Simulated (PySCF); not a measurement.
Several orderings of computed values.

All species are isolated and taken at one optimised geometry, non-relativistic unless stated; the electronic structure was computed with PySCF and density fitting.

Dipoles, sizes and rotational constants follow the conformer. The torsions of the flexible species, by atom-mapped SMILES:
- `[N:1]#[C:2][CH2:3][C@@H:4]([SiH3:5])[C:6](=[C:7]=[O:8])[CH:9]=[O:10]`: C2–C3–C4–Si5 -73°, C3–C4–C6–C7 72°, C4–C6–C9–O10 -7°
- `[CH2:1]=[C:2]1[CH2:3][CH:4]([CH2:5][OH:6])[CH2:7]1`: C3–C4–C5–O6 -78°, H–O6–C5–C4 55°
- `[SiH3:1]/[CH:2]=[CH:3]/[SiH2:4][SiH:5]1[CH2:6][CH2:7]1`: C2–C3–Si4–Si5 128°, C3–Si4–Si5–C6 -144°
- `[CH3:1][S:2][c:3]1[n:4][n:5]([SiH:6]([CH3:7])[CH3:8])[cH:9][p:10]1`: C1–S2–C3–N4 0°, N4–N5–Si6–C7 -60°
- `[CH3:1][C:2]1=[CH:3][SiH2:4][C:5]([C:6]([F:7])([F:8])[F:9])=[CH:10]1`: Si4–C5–C6–F7 180°
- `[CH3:1][CH:2]([CH3:3])[CH2:4][P:5]([CH3:6])([CH3:7])=[O:8]`: C1–C2–C4–P5 178°, C2–C4–P5–C6 -50°

The conformers of `O=C1CCCCC1`, `C=C1[SiH2][SiH2][SiH2][C@H]1C` and `CC[P@H](=O)CCCO` aren't listed.

(1) Rank by HOMO–LUMO gap, highest first (PBE0/pcSseg-1 at GFN2-xTB geometries).
A. `CSc1nn([SiH](C)C)cp1`
B. `[SiH3]/C=C/[SiH2][SiH]1CC1`
C. `CC1=C[SiH2]C(C(F)(F)F)=C1`
D. `N#CC[C@@H]([SiH3])C(=C=O)C=O`
E. `C=C1CC(CO)C1`
F. `C=C1[SiH2][SiH2][SiH2][C@H]1C`
G. `O=C1CCCCC1`

(2) By how much do the two ends of that ranking differ?

(3) Rank by dipole moment, lowest first (PBE0/pcSseg-1 at GFN2-xTB geometries).
A. `C=C1CC(CO)C1`
B. `[SiH3]/C=C/[SiH2][SiH]1CC1`
C. `C1(C=C(C(F)(F)F)[SiH2]C=1)C`
D. `N#CC[C@@H]([SiH3])C(=C=O)C=O`

(4) By how much do the two ends of that ranking differ?

(5) Rank by smallest rotational constant, lowest first (GFN2-xTB).
A. `C=C1CC(CO)C1`
B. `[SiH3]/C=C/[SiH2][SiH]1CC1`
C. `CC(C)CP(C)(C)=O`
D. `N#CC[C@@H]([SiH3])C(=C=O)C=O`
E. `CC1=C[SiH2]C(C(F)(F)F)=C1`

(6) By how much do the two ends of that ranking differ?

(7) Rank by HOMO energy, lowest first (PBE0/pcSseg-1 at GFN2-xTB geometries).
A. `[SiH3]/C=C/[SiH2][SiH]1CC1`
B. `CC[P@H](=O)CCCO`
C. `CP(CC(C)C)(C)=O`
D. `N#CC[C@@H]([SiH3])C(=C=O)C=O`
E. `O=C1CCCCC1`
F. `CSc1nn([SiH](C)C)cp1`
G. `C1[SiH2]C(C(F)(F)F)=CC=1C`

(8) Give the two extremes of that set in hartree.

Answers

(1) E (7.35 eV), G (6.57 eV), F (6.41 eV), B (5.87 eV), D (5.67 eV), A (5.49 eV), C (5.17 eV).

(2) By 2.18 eV, between `C=C1CC(CO)C1` and `CC1=C[SiH2]C(C(F)(F)F)=C1`.

(3) B (0.18 D), A (1.27 D), C (3.48 D), D (4.11 D).

(4) By 3.93 D, between `N#CC[C@@H]([SiH3])C(=C=O)C=O` and `[SiH3]/C=C/[SiH2][SiH]1CC1`.

(5) B (0.429 GHz), E (0.618 GHz), D (0.840 GHz), C (0.961 GHz), A (1.311 GHz).

(6) By 0.882 GHz, between `C=C1CC(CO)C1` and `[SiH3]/C=C/[SiH2][SiH]1CC1`.

(7) D (-7.96 eV), B (-7.41 eV), C (-7.30 eV), G (-7.17 eV), E (-6.95 eV), A (-6.82 eV), F (-6.03 eV).

(8) `N#CC[C@@H]([SiH3])C(=C=O)C=O`: -0.292 Eh; `CSc1nn([SiH](C)C)cp1`: -0.222 Eh.

Run times: 9 timed runs behind this (PBE0/pcSseg-1 NMR shielding; inputs of 17 to 23 atoms) took 21 s to 2.7 min of wall time each (median 47 s), on one thread of various Arm Neoverse and Intel Xeon processors (where recorded). Some hosts were shared with other jobs.
